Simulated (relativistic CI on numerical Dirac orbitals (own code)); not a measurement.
# Electric-dipole transitions in No

Calculated at this level of theory: Dirac-Coulomb-Breit CI, separate exchange-only KLI orbitals for each configuration, QED by a radiative potential, valence Slater integrals scaled by 0.85, P86 correlation energy added to each configuration (own radial code, finite nucleus).

Configuration list (outside the closed core [Rn] 5f14): 7s2, 7s 7p, 7p2, 7s 7d, 6d2, 7s 6d, 7s 8s, 7s 8p, 7s 9s, 7s 6f, 6d 7p, 7s 9p, 7s 8d, 7s 10s, 7s 7f, 7s 5g, 7s 10p, 7s 9d, 7s 10d, 7d2, 6d 7d. Levels of other configurations are missing.

```tsv
λ vac (Å)	Lower	Upper	A (s⁻¹)	log gf	S velocity/length
2470.6	7s2 1S_0 [1]	7s 8p 1P°_1 [15]	1.19e+08	-0.49	0.53
3150.7	7s 7p 3P°_1 [3]	7p2 3P_2 [60]	8.77e+07	-0.19	1.09
3211.0	7s 7p 3P°_0 [2]	7p2 3P_1 [44]	1.34e+08	-0.21	0.96
3576.1	7s 7p 3P°_2 [4]	7p2 3P_2 [60]	2.01e+08	0.28	0.83
3667.8	7s2 1S_0 [1]	7s 7p 1P°_1 [5]	3.45e+08	0.32	0.86
3775.6	7s 7p 3P°_1 [3]	7p2 3P_0 [26]	2.89e+08	-0.21	0.87
3879.8	7s 7p 3P°_2 [4]	7p2 3P_1 [44]	1.44e+08	-0.01	0.79
4152.0	7s 6d 3D_3 [8]	6d 7p 3F°_4 [62]	1.55e+08	0.56	1.14
4183.0	7s 7p 3P°_2 [4]	7s 8d 3D_3 [33]	3.02e+07	-0.26	0.52
4444.0	7s 7p 1P°_1 [5]	7p2 3P_2 [60]	4.71e+07	-0.16	0.67
4653.7	7s 6d 3D_2 [7]	6d 7p 3F°_3 [57]	9.72e+07	0.34	1.17
4676.0	7s 6d 3D_3 [8]	6d 7p 3F°_3 [57]	3.07e+07	-0.15	0.98
5013.9	7s 6d 1D_2 [9]	6d 7p 1D°_2 [61]	1.01e+08	0.28	0.78
5104.9	7s 6d 3D_1 [6]	7s 7f 3F°_2 [41]	6.32e+07	0.09	0.98
5153.7	7s 7p 3P°_2 [4]	7s 7d 3D_3 [18]	1.68e+07	-0.33	1.25
5219.2	7s 6d 3D_3 [8]	7s 7f 3F°_4 [40]	1.38e+07	-0.29	0.58
6247.1	7s 6d 3D_3 [8]	7s 6f 3F°_4 [25]	2.05e+07	0.03	0.70
6688.0	7s 7p 3P°_1 [3]	7s 8s 3S_1 [10]	3.44e+07	-0.16	0.56
6846.8	7s 7p 1P°_1 [5]	7s 7d 1D_2 [19]	3.10e+07	0.04	0.81
8868.3	7s 7p 3P°_0 [2]	7s 6d 3D_1 [6]	1.21e+07	-0.37	0.78
```

Terms are leading LS components. Brackets give the number of a level in order of energy, since labels repeat. The list gives strong lines, with weight on those to low levels, among the lowest 62 of 108 levels, so that lines to higher ones, which can be the strongest, are missing, and without lines across small gaps between configurations, and without 32 lines that miss the measured interval by over 3.5 %, start from a term whose rates miss tabulated ones by over 60 %, have gauges far apart or, lacking measured levels, span too small a gap for the errors found; lines with a level outside our table were not tested and can miss by more. Levels whose partners in the same complex of configurations lie outside the list can be far off, and so can their lines. Rates are taken at the computed energies, electric ones in the length gauge. A velocity-to-length ratio far from 1 marks an uncertain rate.

Correlation outside the listed configurations is missing or only estimated: errors of thousands of cm⁻¹ between configurations and terms are usual at this charge. Rates and lifetimes follow the computed energies and can be off by large factors. The fine structure of a lone outer electron comes out too small, for d and f at times inverted, and misplaced configurations move strength between like terms.

Time and hardware: the calculation behind this took 3.2 s of wall time on one thread (processor not recorded).
